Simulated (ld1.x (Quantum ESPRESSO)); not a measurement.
# einsteinium (Es): RRKJ pseudisation with Wu–Cohen, scalar-relativistic reference atom.

einsteinium, norm-conserving RRKJ (Kleinman–Bylander form), made with ld1.x (Quantum ESPRESSO) 7.5 (Wu–Cohen, scalar-relativistic). Core [Rn], reference 5f11 6d0 7s0 7p0 (charge +2). Waves: 7s (bound, empty): rc 2.20 bohr; 6d (bound, empty): rc 2.15 bohr; 5f (bound): rc 0.90 bohr; 7p (bound, empty): rc 3.75 bohr. Local part: the p channel. Core correction: none.

All-electron outer shells of the reference configuration (Wu–Cohen, scalar-relativistic, ld1.x):

```
shell  level (eV)  outermost node (bohr)  outermost maximum (bohr)
   6s      -72.84                   0.67                      1.17
   6p      -39.12                   0.77                      1.43
   5f      -19.04                   0.38                      0.84
   7s      -15.44                   1.52                      2.91
   6d      -13.03                   0.92                      2.13
   7p       -9.86                   1.95                      3.88
```

(1) Does the generator finish with these settings?

Answers

(1) No. ld1.x (Quantum ESPRESSO) 7.5 stopped with "compute_chi: n is too large": the Bessel-function wave could not be built (negative determinant in compute_phi), and the routine for χ then failed on it.

Run time: the run behind this lasted 0.69 s of wall time on one thread (processor not recorded).
